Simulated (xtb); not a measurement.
Here is a job for xtb.
```
$ xtb mol.xyz --gfn 2 --chrg -1 --opt vtight --json

# file mol.xyz
4

C      0.11820778     0.11267840     0.18822059
H     -0.48493709    -0.43353524     0.76784752
H      0.79896860    -0.43300128    -0.47527219
H     -0.44993090     0.76030826    -0.48302091
```

Estimate the HOMO-LUMO gap that GFN2-xTB (xtb) returns for this input.

11.75 eV

Predict the total energy at the end of the optimisation from GFN2-xTB.

-3.7183 Eh
